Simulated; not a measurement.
input.yaml

```yaml
crystal:
  periodic: [false, false, false]
  atoms:
    - { symbol: Al, position_ang: [-0.014945, -0.21439, 0.014096] }
    - { symbol: F, position_ang: [0.035496, 0.029019, 1.78846] }
    - { symbol: F, position_ang: [1.454292, 0.151321, -0.671883] }
    - { symbol: H, position_ang: [-1.369603, 0.118915, -0.680543] }
    - { symbol: Br, position_ang: [0.080034, -2.588904, 0.93571] }
    - { symbol: H, position_ang: [0.092926, -1.25336, 1.86806] }
basis:
  gaussian: { orbitals: def2-SVP }
hamiltonian:
  xc: b3lyp
md:
  timestep: 0.5
  n_steps: 200
  ensemble: nve
  temperature: 100.0
  initial_velocities: maxwell_boltzmann
  seed: 6572
```

Run as:

```bash
$ dft run input.yaml --threads 2 --pin off --max-ram 3072MiB --backend cpu --events-out ev --progress --plain --runs-dir out
```

Hardware: 2 threads of Intel(R) Xeon(R) Platinum 8488C (Sapphire Rapids), on a shared host.

Roughly how long does this run take, and how much memory?

4.2 min, with a peak of 0.2 GiB, for 201 ionic steps.
